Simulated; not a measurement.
The structure below was handed to an optimiser as a first guess. GeF(CH3), start shape: linear.

```xyz
6

Ge     0.0000     0.0000     1.1840
F      0.0000     0.0000     2.9373
C      0.0000     0.0000    -0.7574
H      1.0275     0.0000    -1.1213
H     -0.5137    -0.8898    -1.1213
H     -0.5137     0.8898    -1.1213
```
Charge 0, spin multiplicity 1.

Level of theory: PBE/def2-TZVP, restricted as run.

After 17 energy evaluations the energy has fallen by 316.6 kJ/mol and the intended bonds are there, in a shape that is bent, 95°. The end point (Cs): minimum.

Final geometry:
```xyz
6

Ge     0.8912     0.0000     1.2445
F     -0.6763     0.0000     2.1148
C      0.0806     0.0000    -0.5869
H      0.8359     0.0000    -1.3849
H     -0.5657    -0.8864    -0.6938
H     -0.5657     0.8864    -0.6938
```

Bonds are judged by distance (1.2 times the sum of covalent radii, 1.32 for bridging hydrogen, 1.5 where pieces are held stiffly; atoms across a flat four-ring of two O, N, S or halogen bridges, and doubly bridged s-block atoms, are not joined).
